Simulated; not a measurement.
Species: Ra+. Configuration: [Hg] 6p5 7s1 6d1 (not the ground configuration). Method: scalar-relativistic Kohn-Sham, SCAN, spin-unpolarised, spherical densities, finite nucleus; meta-GGA in the generalised Kohn-Sham scheme; Fermi nuclear charge, rms radius 5.7211 fm; computed with a radial shooting solver on a logarithmic mesh with Libxc functionals.

Unscreened Slater integrals over Kohn-Sham orbitals (eV).

\begin{tabular}{lr}
integral & value \\ \hline
F0(6d,6d) & 7.4152 \\
F2(6d,6d) & 3.8999 \\
F4(6d,6d) & 2.5807 \\
F0(6d,7s) & 6.4997 \\
G2(6d,7s) & 2.5976 \\
F0(6d,6p) & 8.8110 \\
F2(6d,6p) & 3.9778 \\
G1(6d,6p) & 4.1218 \\
G3(6d,6p) & 2.5803 \\
F0(6d,6s) & 9.1564 \\
G2(6d,6s) & 1.9012 \\
F0(7s,7s) & 5.9698 \\
F0(7s,6p) & 7.2495 \\
G1(7s,6p) & 0.79589 \\
F0(7s,6s) & 7.4472 \\
G0(7s,6s) & 0.34982 \\
F0(6p,6p) & 11.921 \\
F2(6p,6p) & 6.5004 \\
F0(6p,6s) & 13.041 \\
G1(6p,6s) & 8.1551 \\
F0(6s,6s) & 14.707 \\
\end{tabular}

Derived for the open shells (J is the average intra-shell exchange parameter used in DFT+U). 6p: J = F2/5 = 1.300 eV. 6d: Racah B = F2/49 - 5 F4/441 = 0.05033 eV, C = 35 F4/441 = 0.2048 eV, C/B = 4.07, F4/F2 = 0.662, J = (F2 + F4)/14 = 0.4629 eV.

Time and hardware: the calculation behind this took 0.23 s of wall time on one thread (processor not recorded).
